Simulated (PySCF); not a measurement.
Broadened absorption spectrum of C4H2F5N

C4H2F5N.
Structure used (GFN2-xTB), in Å, numbered top down from 1:
```
atom  x, y, z in Å
F1     2.837   -0.523    0.147
C2     1.731    0.209    0.188
F3     1.904    1.265   -0.599
F4     1.572    0.645    1.438
C5     0.484   -0.613   -0.258
F6     0.417   -1.734    0.497
F7     0.677   -1.022   -1.534
C8    -0.755    0.181   -0.148
N9    -1.241    1.331   -0.234
C10   -2.191    0.208    0.084
H11   -2.569    0.154    1.094
H12   -2.865   -0.101   -0.702
```

Level of theory: TDDFT PBE0/def2-SVPD, vertical, gas phase, core orbitals frozen in the response in PySCF.

Broadening: Gaussians 0.25 eV wide at half height, area fixed by f = 4.319×10⁻⁹ ∫ε dν̃. The width is an assumption, not a result. The curve ends short of the highest state used, and states not computed would add to its high-energy end.

(E (eV), ε (L mol⁻¹ cm⁻¹)): (4.42, 0), (4.53, 3), (4.65, 24), (4.76, 57), (4.87, 47), (4.99, 11), (5.10, 1), (5.22, 0), (5.33, 0), (5.44, 0), (5.56, 0), (5.67, 0), (5.78, 0), (5.90, 0), (6.01, 0), (6.13, 0), (6.24, 22), (6.35, 414), (6.47, 2944), (6.58, 5790), (6.69, 3892), (6.81, 742), (6.92, 53), (7.04, 1), (7.15, 1), (7.26, 14), (7.38, 85), (7.49, 148), (7.60, 88), (7.72, 16), (7.83, 68), (7.95, 1300), (8.06, 6383), (8.17, 10735), (8.29, 5584), (8.40, 1128)

Task: Where are the band maxima, and which computed states make them?

Result: 259 nm (4.79 eV), ε about 60, made up of S1 (100%); 188 nm (6.59 eV), ε about 5800, made up of S2 (100%); 165 nm (7.49 eV), ε about 150, made up of S3 (100%); 152 nm (8.17 eV), ε about 11000, made up of S4 (94%) (ε in L mol⁻¹ cm⁻¹; maxima over ε = 5, shares over 10%). The states used: S1 4.79 eV (f 0.0006); S2 6.59 eV (f 0.054); S3 7.49 eV (f 0.0014); S4 8.17 eV (f 0.093); S5 8.19 eV (f 0.0063); S6 8.66 eV (f 0.020); S7 8.69 eV (f 0.0089); S8 9.00 eV (f 0.141).

Task: What would ε be at 8.17 eV, the highest of these maxima, with half the width (0.125 eV)?

Result: About 21400 L mol⁻¹ cm⁻¹ against 10700, a factor of about 1.99; a lone state at its own centre would give exactly 2.

Task: On this curve, what absorbance would a 10⁻⁴ mol/L sample give at 193 nm over a 1 cm path?

Result: 193 nm is 6.424 eV, where ε is about 1600 L mol⁻¹ cm⁻¹, so A = ε c l ≈ 0.16 (Beer–Lambert, with the gas-phase spectrum and the assumed width).

Task: Does any computed singlet lie in the visible range?

Result: No computed singlet lies in the visible range (380 to 750 nm); the lowest, at 259 nm, stands 1.53 eV above its violet end (3.26 eV).

On one thread, Arm Neoverse V1, no GPU (shared host), this took 52 s of wall time.

One conformer stands for the species.
